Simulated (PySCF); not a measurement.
Simulated C 1s region for Ga(OEt2)H3, `[H][Ga]([H])([H])<-[O](CC)CC`, binding energy against the vacuum level.

Every computed line was given a Gaussian of 0.6 eV full width at half maximum and an area set by the number of equivalent atoms; the highest printed point is 100. Method: delta-SCF UKS SCAN, pcX-2 on the ionised atom, pcseg-1 elsewhere, spin-free X2C (PySCF 2.14.0).

(binding energy (eV), intensity): (290.2, 1), (290.3, 2), (290.4, 5), (290.5, 12), (290.6, 25), (290.7, 45), (290.8, 69), (290.9, 89), (291.0, 100), (291.1, 96), (291.2, 79), (291.3, 55), (291.4, 34), (291.5, 17), (291.6, 8), (291.7, 3), (291.8, 1), (291.9, 1), (292.0, 1), (292.1, 4), (292.2, 10), (292.3, 22), (292.4, 41), (292.5, 64), (292.6, 86), (292.7, 99), (292.8, 98), (292.9, 83), (293.0, 60), (293.1, 38), (293.2, 20), (293.3, 9), (293.4, 4), (293.5, 1), (293.6, 0)

How many maxima does the curve show, and how many computed lines lie under it?

The curve has 2 maxima (at 291.0 and 292.7 eV). Under it lie 2 lines from 2 inequivalent carbon sites.

Decompose the envelope and assign each component. Bonds: Ga1–O2, O2–C3, O2–C5, C3–C4, C5–C6. Hydrogens: H17, H18, H19 on Ga1; H7, H8 on C3; H9, H10, H11 on C4; H12, H13 on C5; H14, H15, H16 on C6.

```tsv
position (eV)	relative area	line	atoms	environment
291.02	2	C 1s	C4/C6	carbon bonded to C and 3 H
292.74	2	C 1s	C3/C5	carbon bonded to C, O and 2 H
```

What are the centre and the root-mean-square width of the whole band?

The area-weighted mean of the lines is 291.88 eV. Their own spread about it is 0.86 eV (rms) and each Gaussian has σ = 0.6/2.355 = 0.25 eV; the variances add, which gives 0.90 eV.

Above which line width would these two lines show one maximum?

Two equal Gaussians merge once their distance is under 2σ = FWHM/1.177. With 1.72 eV between them that is a full width over 2.03 eV.

The listed C 1s values span 1.72 eV, from C4/C6 (bonded to C and 3 H) to C3/C5 (bonded to O, C and 2 H).

Shake-up satellites, vibrational structure and lifetime widths aren't simulated. One atom of each set of topologically equivalent atoms was ionised and stands for the set; in this conformer not all members are related by symmetry, and their own values weren't computed. Isolated species at its PBE0-D3(BJ)/def2-SVP geometry (one conformer only).

Time and hardware: the PySCF run behind this (19 atoms in its input) needed 1.7 min of wall time on one thread of Intel Xeon at 2.5 GHz, with a peak memory of 0.78 GiB. The host was shared, so the time is rough.
